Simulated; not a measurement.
# Molecular dynamics of F2GeH2

Input:

```yaml
crystal:
  periodic: [false, false, false]
  atoms:
    - { symbol: Ge, position_ang: [0.235672, 0.081723, -0.332486] }
    - { symbol: F, position_ang: [0.941902, -0.012279, 1.513873] }
    - { symbol: H, position_ang: [1.651835, -0.069074, 0.454537] }
    - { symbol: H, position_ang: [-0.807414, 1.214643, -0.309456] }
    - { symbol: F, position_ang: [-0.767295, -1.321113, -0.438566] }
basis:
  gaussian: { orbitals: def2-SVP }
hamiltonian:
  xc: { name: BHLYP }
md:
  timestep: 0.5
  n_steps: 200
  ensemble: nve
  temperature: 300.0
  initial_velocities: maxwell_boltzmann
  seed: 11198
```

Command:

```bash
$ dft run input.yaml --threads 1 --pin off --max-ram 2048MiB --backend cpu --events-out ev --progress --plain --runs-dir out
```

It starts at the highest image of a converged band. Of that band: Neighbouring images differ by up to 2.1 eV, so the band resolves the path poorly. A vibrational analysis at the climbing image gives one clearly imaginary mode, 1558i cm⁻¹: a first-order saddle point.

Output, in part (one step line in 3, the closing report, with atoms numbered from 0):

```
md step     0: t =     0.00 fs  T =   300.0 K  F+E_penalty+E_count = -61969.20112641 eV  E_kin = 0.116334 eV  conserved = -61969.08479241 eV  (26 SCF iters)
md step     3: t =     1.50 fs  T =   297.7 K  F+E_penalty+E_count = -61969.20021463 eV  E_kin = 0.115442 eV  conserved = -61969.08477305 eV  (25 SCF iters)
md step     6: t =     3.00 fs  T =   297.5 K  F+E_penalty+E_count = -61969.20006916 eV  E_kin = 0.115353 eV  conserved = -61969.08471656 eV  (35 SCF iters)
md step     9: t =     4.50 fs  T =   320.1 K  F+E_penalty+E_count = -61969.20875491 eV  E_kin = 0.124137 eV  conserved = -61969.08461773 eV  (34 SCF iters)
md step    12: t =     6.00 fs  T =   403.9 K  F+E_penalty+E_count = -61969.24106767 eV  E_kin = 0.156621 eV  conserved = -61969.08444713 eV  (34 SCF iters)
md step    15: t =     7.50 fs  T =   615.5 K  F+E_penalty+E_count = -61969.32284696 eV  E_kin = 0.238664 eV  conserved = -61969.08418286 eV  (34 SCF iters)
md step    18: t =     9.00 fs  T =  1058.5 K  F+E_penalty+E_count = -61969.49436625 eV  E_kin = 0.410451 eV  conserved = -61969.08391487 eV  (34 SCF iters)
md step    21: t =    10.50 fs  T =  1844.4 K  F+E_penalty+E_count = -61969.79916680 eV  E_kin = 0.715221 eV  conserved = -61969.08394577 eV  (34 SCF iters)
md step    24: t =    12.00 fs  T =  2996.3 K  F+E_penalty+E_count = -61970.24652130 eV  E_kin = 1.161911 eV  conserved = -61969.08460996 eV  (32 SCF iters)
md step    27: t =    13.50 fs  T =  4343.2 K  F+E_penalty+E_count = -61970.77005232 eV  E_kin = 1.684225 eV  conserved = -61969.08582749 eV  (32 SCF iters)
md step    30: t =    15.00 fs  T =  5545.3 K  F+E_penalty+E_count = -61971.23734145 eV  E_kin = 2.150375 eV  conserved = -61969.08696663 eV  (33 SCF iters)
md step    33: t =    16.50 fs  T =  6290.0 K  F+E_penalty+E_count = -61971.52653829 eV  E_kin = 2.439148 eV  conserved = -61969.08739019 eV  (32 SCF iters)
md step    36: t =    18.00 fs  T =  6483.8 K  F+E_penalty+E_count = -61971.60137550 eV  E_kin = 2.514302 eV  conserved = -61969.08707348 eV  (32 SCF iters)
md step    39: t =    19.50 fs  T =  6251.7 K  F+E_penalty+E_count = -61971.51080819 eV  E_kin = 2.424303 eV  conserved = -61969.08650557 eV  (31 SCF iters)
md step    42: t =    21.00 fs  T =  5788.4 K  F+E_penalty+E_count = -61971.33070039 eV  E_kin = 2.244629 eV  conserved = -61969.08607108 eV  (32 SCF iters)
md step    45: t =    22.50 fs  T =  5239.2 K  F+E_penalty+E_count = -61971.11752485 eV  E_kin = 2.031661 eV  conserved = -61969.08586366 eV  (32 SCF iters)
md step    48: t =    24.00 fs  T =  4670.2 K  F+E_penalty+E_count = -61970.89685595 eV  E_kin = 1.811023 eV  conserved = -61969.08583254 eV  (33 SCF iters)
md step    51: t =    25.50 fs  T =  4084.9 K  F+E_penalty+E_count = -61970.66995731 eV  E_kin = 1.584036 eV  conserved = -61969.08592110 eV  (25 SCF iters)
md step    54: t =    27.00 fs  T =  3446.5 K  F+E_penalty+E_count = -61970.42257273 eV  E_kin = 1.336473 eV  conserved = -61969.08609968 eV  (33 SCF iters)
md step    57: t =    28.50 fs  T =  2696.9 K  F+E_penalty+E_count = -61970.13204308 eV  E_kin = 1.045799 eV  conserved = -61969.08624359 eV  (32 SCF iters)
md step    60: t =    30.00 fs  T =  1824.1 K  F+E_penalty+E_count = -61969.79306376 eV  E_kin = 0.707345 eV  conserved = -61969.08571837 eV  (33 SCF iters)
md step    63: t =    31.50 fs  T =  1084.4 K  F+E_penalty+E_count = -61969.50443205 eV  E_kin = 0.420505 eV  conserved = -61969.08392724 eV  (33 SCF iters)
md step    66: t =    33.00 fs  T =  1081.7 K  F+E_penalty+E_count = -61969.50275208 eV  E_kin = 0.419470 eV  conserved = -61969.08328177 eV  (33 SCF iters)
md step    69: t =    34.50 fs  T =  1991.2 K  F+E_penalty+E_count = -61969.85761889 eV  E_kin = 0.772160 eV  conserved = -61969.08545903 eV  (33 SCF iters)
md step    72: t =    36.00 fs  T =  3142.1 K  F+E_penalty+E_count = -61970.30544343 eV  E_kin = 1.218432 eV  conserved = -61969.08701180 eV  (33 SCF iters)
md step    75: t =    37.50 fs  T =  3982.2 K  F+E_penalty+E_count = -61970.63113784 eV  E_kin = 1.544217 eV  conserved = -61969.08692075 eV  (32 SCF iters)
md step    78: t =    39.00 fs  T =  4487.2 K  F+E_penalty+E_count = -61970.82645969 eV  E_kin = 1.740034 eV  conserved = -61969.08642535 eV  (32 SCF iters)
md step    81: t =    40.50 fs  T =  4814.0 K  F+E_penalty+E_count = -61970.95285520 eV  E_kin = 1.866778 eV  conserved = -61969.08607711 eV  (33 SCF iters)
md step    84: t =    42.00 fs  T =  5092.5 K  F+E_penalty+E_count = -61971.06058700 eV  E_kin = 1.974788 eV  conserved = -61969.08579893 eV  (26 SCF iters)
md step    87: t =    43.50 fs  T =  5425.9 K  F+E_penalty+E_count = -61971.18966132 eV  E_kin = 2.104041 eV  conserved = -61969.08561996 eV  (33 SCF iters)
md step    90: t =    45.00 fs  T =  5857.8 K  F+E_penalty+E_count = -61971.35757855 eV  E_kin = 2.271527 eV  conserved = -61969.08605184 eV  (32 SCF iters)
md step    93: t =    46.50 fs  T =  6220.5 K  F+E_penalty+E_count = -61971.49926939 eV  E_kin = 2.412197 eV  conserved = -61969.08707261 eV  (31 SCF iters)
md step    96: t =    48.00 fs  T =  6156.6 K  F+E_penalty+E_count = -61971.47499435 eV  E_kin = 2.387404 eV  conserved = -61969.08758999 eV  (33 SCF iters)
md step    99: t =    49.50 fs  T =  5466.8 K  F+E_penalty+E_count = -61971.20653822 eV  E_kin = 2.119932 eV  conserved = -61969.08660619 eV  (32 SCF iters)
md step   102: t =    51.00 fs  T =  4413.3 K  F+E_penalty+E_count = -61970.79636120 eV  E_kin = 1.711403 eV  conserved = -61969.08495868 eV  (31 SCF iters)
md step   105: t =    52.50 fs  T =  3469.5 K  F+E_penalty+E_count = -61970.42996503 eV  E_kin = 1.345417 eV  conserved = -61969.08454849 eV  (33 SCF iters)
md step   108: t =    54.00 fs  T =  2792.6 K  F+E_penalty+E_count = -61970.16778851 eV  E_kin = 1.082909 eV  conserved = -61969.08487975 eV  (33 SCF iters)
md step   111: t =    55.50 fs  T =  2294.8 K  F+E_penalty+E_count = -61969.97482395 eV  E_kin = 0.889878 eV  conserved = -61969.08494582 eV  (33 SCF iters)
md step   114: t =    57.00 fs  T =  1937.5 K  F+E_penalty+E_count = -61969.83608919 eV  E_kin = 0.751326 eV  conserved = -61969.08476343 eV  (33 SCF iters)
md step   117: t =    58.50 fs  T =  1764.5 K  F+E_penalty+E_count = -61969.76876172 eV  E_kin = 0.684236 eV  conserved = -61969.08452562 eV  (33 SCF iters)
md step   120: t =    60.00 fs  T =  1837.1 K  F+E_penalty+E_count = -61969.79691708 eV  E_kin = 0.712391 eV  conserved = -61969.08452654 eV  (33 SCF iters)
md step   123: t =    61.50 fs  T =  2139.8 K  F+E_penalty+E_count = -61969.91471143 eV  E_kin = 0.829779 eV  conserved = -61969.08493239 eV  (33 SCF iters)
md step   126: t =    63.00 fs  T =  2543.6 K  F+E_penalty+E_count = -61970.07163506 eV  E_kin = 0.986364 eV  conserved = -61969.08527086 eV  (33 SCF iters)
md step   129: t =    64.50 fs  T =  2939.4 K  F+E_penalty+E_count = -61970.22511784 eV  E_kin = 1.139852 eV  conserved = -61969.08526575 eV  (33 SCF iters)
md step   132: t =    66.00 fs  T =  3302.8 K  F+E_penalty+E_count = -61970.36636461 eV  E_kin = 1.280775 eV  conserved = -61969.08559010 eV  (32 SCF iters)
md step   135: t =    67.50 fs  T =  3542.9 K  F+E_penalty+E_count = -61970.45983524 eV  E_kin = 1.373877 eV  conserved = -61969.08595868 eV  (27 SCF iters)
md step   138: t =    69.00 fs  T =  3584.9 K  F+E_penalty+E_count = -61970.47578100 eV  E_kin = 1.390165 eV  conserved = -61969.08561643 eV  (32 SCF iters)
md step   141: t =    70.50 fs  T =  3560.7 K  F+E_penalty+E_count = -61970.46574749 eV  E_kin = 1.380783 eV  conserved = -61969.08496478 eV  (32 SCF iters)
md step   144: t =    72.00 fs  T =  3700.1 K  F+E_penalty+E_count = -61970.51941916 eV  E_kin = 1.434840 eV  conserved = -61969.08457933 eV  (32 SCF iters)
md step   147: t =    73.50 fs  T =  4150.3 K  F+E_penalty+E_count = -61970.69406916 eV  E_kin = 1.609416 eV  conserved = -61969.08465330 eV  (32 SCF iters)
md step   150: t =    75.00 fs  T =  4893.0 K  F+E_penalty+E_count = -61970.98272538 eV  E_kin = 1.897395 eV  conserved = -61969.08533072 eV  (32 SCF iters)
md step   153: t =    76.50 fs  T =  5694.8 K  F+E_penalty+E_count = -61971.29500844 eV  E_kin = 2.208314 eV  conserved = -61969.08669433 eV  (32 SCF iters)
md step   156: t =    78.00 fs  T =  6121.1 K  F+E_penalty+E_count = -61971.46168874 eV  E_kin = 2.373652 eV  conserved = -61969.08803653 eV  (31 SCF iters)
md step   159: t =    79.50 fs  T =  5802.7 K  F+E_penalty+E_count = -61971.33793273 eV  E_kin = 2.250167 eV  conserved = -61969.08776566 eV  (32 SCF iters)
md step   162: t =    81.00 fs  T =  4903.0 K  F+E_penalty+E_count = -61970.98717925 eV  E_kin = 1.901292 eV  conserved = -61969.08588704 eV  (31 SCF iters)
md step   165: t =    82.50 fs  T =  4028.1 K  F+E_penalty+E_count = -61970.64734420 eV  E_kin = 1.562004 eV  conserved = -61969.08533997 eV  (30 SCF iters)
md step   168: t =    84.00 fs  T =  3407.5 K  F+E_penalty+E_count = -61970.40716664 eV  E_kin = 1.321347 eV  conserved = -61969.08581948 eV  (26 SCF iters)
md step   171: t =    85.50 fs  T =  2915.6 K  F+E_penalty+E_count = -61970.21629316 eV  E_kin = 1.130608 eV  conserved = -61969.08568541 eV  (32 SCF iters)
md step   174: t =    87.00 fs  T =  2553.8 K  F+E_penalty+E_count = -61970.07572582 eV  E_kin = 0.990320 eV  conserved = -61969.08540614 eV  (32 SCF iters)
md step   177: t =    88.50 fs  T =  2390.3 K  F+E_penalty+E_count = -61970.01222509 eV  E_kin = 0.926904 eV  conserved = -61969.08532073 eV  (32 SCF iters)
md step   180: t =    90.00 fs  T =  2441.2 K  F+E_penalty+E_count = -61970.03198963 eV  E_kin = 0.946666 eV  conserved = -61969.08532344 eV  (32 SCF iters)
md step   183: t =    91.50 fs  T =  2697.7 K  F+E_penalty+E_count = -61970.13136790 eV  E_kin = 1.046107 eV  conserved = -61969.08526066 eV  (32 SCF iters)
md step   186: t =    93.00 fs  T =  3172.2 K  F+E_penalty+E_count = -61970.31544307 eV  E_kin = 1.230102 eV  conserved = -61969.08534080 eV  (32 SCF iters)
md step   189: t =    94.50 fs  T =  3815.5 K  F+E_penalty+E_count = -61970.56549549 eV  E_kin = 1.479587 eV  conserved = -61969.08590873 eV  (32 SCF iters)
md step   192: t =    96.00 fs  T =  4426.0 K  F+E_penalty+E_count = -61970.80272915 eV  E_kin = 1.716313 eV  conserved = -61969.08641597 eV  (32 SCF iters)
md step   195: t =    97.50 fs  T =  4787.0 K  F+E_penalty+E_count = -61970.94327324 eV  E_kin = 1.856316 eV  conserved = -61969.08695680 eV  (32 SCF iters)
md step   198: t =    99.00 fs  T =  4717.4 K  F+E_penalty+E_count = -61970.91616468 eV  E_kin = 1.829296 eV  conserved = -61969.08686838 eV  (33 SCF iters)
md step   200: t =   100.00 fs  T =  4439.4 K  F+E_penalty+E_count = -61970.80774429 eV  E_kin = 1.721493 eV  conserved = -61969.08625151 eV  (27 SCF iters)
Total energy: -61970.80787260 eV, -2277.3851839959 hartree
Atom 0 at     0.272604     0.109247    -0.350279 Å, force     1.096271     1.035356     4.946937 eV/Å
Atom 1 at     0.709927    -0.139059     1.507790 Å, force    -0.245506     0.544471    -3.639243 eV/Å
Atom 2 at     1.481910     0.141140    -1.341767 Å, force    -0.631692    -0.750637     0.358169 eV/Å
Atom 3 at    -0.088194     1.739425    -0.132571 Å, force    -0.509195    -2.187721    -0.633474 eV/Å
Atom 4 at    -0.705652    -1.338553    -0.278541 Å, force     0.290122     1.358531    -1.032389 eV/Å
Dipole moment:     0.057687     0.416767    -0.775241 e Å
```

All steps were run. The conserved energy stayed within 0.68 meV per atom of its start (net change -0.29 meV per atom), so the integration is sound. The system heated up, since it started high on the potential surface and ran downhill. A run of 0.1 ps of so small a system gives no equilibrium averages. The orbitals stay closed-shell, which can raise the energy where a bond breaks towards radicals; this wasn't checked here.

The step under study would form F2–H3 and break Ge1–F2, Ge1–H3. These pairs go: F2–H3 1.28 → 2.97 Å, Ge1–F2 1.98 → 1.92 Å, Ge1–H3 1.63 → 1.56 Å. In the last frame they stand as before the step (other bonds may differ from the relaxed reactants and products). It ends as one piece, F2GeH2. Pairs count as bonded within 1.25 times the sum of covalent radii (0.12 Å more for H–H).

Last frame:

```xyz
5
Properties=species:S:1:pos:R:3
Ge 0.273 0.109 -0.350
F 0.710 -0.139 1.508
H 1.482 0.141 -1.342
H -0.088 1.739 -0.133
F -0.706 -1.339 -0.279
```

Time of the run: 8.2 min on 1 thread of Arm Neoverse V1, on a shared host, peak memory 0.13 GiB.
